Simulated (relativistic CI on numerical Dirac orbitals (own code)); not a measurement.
# Lv²⁸⁺: q coefficients and field-shift factors

Computed by Dirac-Coulomb-Breit CI, separate exchange-only KLI orbitals for each configuration, derivatives by finite differences, unscaled Slater integrals, QED left out (own radial code, finite nucleus).

CI space (outside the closed core [Xe] 4f14 5d10): 5f⁸6s², 5f¹⁰, 5f⁹6s. The list is cut by size and lacks configurations that can hold low levels.

With x = (α/α₀)² − 1 an excitation energy changes as ω = ω₀ + qx; K = 2q/ω₀ is the relative enhancement. Terms are leading LS components, so labels can repeat. The field-shift factor is F = δν/δ⟨r²⟩ for the transition from the lowest level.

Lowest level 5f⁸6s² ⁵G6.

| Level | ω₀ (cm⁻¹) | q (cm⁻¹) | F (GHz/fm²) |
| --- | --- | --- | --- |
| 5f⁸6s² ³F4 | 6818.3 | -2933 | -3.39 |
| 5f⁸6s² ³P2 | 27216.0 | 1584 | 4.66 |
| 5f⁸6s² ³P0 | 52976.5 | 22330 | 3.56 |
| 5f⁸6s² ⁷F5 | 55649.6 | 62130 | 86.2 |
| 5f⁸6s² ⁷F6 | 61331.5 | 52140 | 73.7 |
| 5f⁸6s² ⁷F3 | 62626.8 | 61360 | 84.3 |
| 5f⁸6s² ⁵D1 | 74368.3 | 66130 | 86.8 |
| 5f⁸6s² ⁵D4 | 76085.7 | 52840 | 75.8 |
| 5f⁸6s² ³M10 | 82643.3 | 52570 | 80.7 |
| 5f⁸6s² ³I7 | 83088.7 | 52240 | 80.1 |
| 5f⁸6s² ³G5 | 91368.1 | 55650 | 80.3 |
| 5f⁸6s² ³K8 | 91540.8 | 53690 | 81.5 |
| 5f⁸6s² ³L9 | 95955.9 | 54290 | 83 |

At this charge energies of transitions that change n are usually good to better than 1 %, and those within a shell (Δn = 0) to a few per cent. Terms inside the open d or f shell come out 10 to 20 % too wide with unscaled integrals.

Which transition from the lowest level has the largest |K|?

5f⁸6s² ⁷F5 at 55649.6 cm⁻¹, K = 2.23.
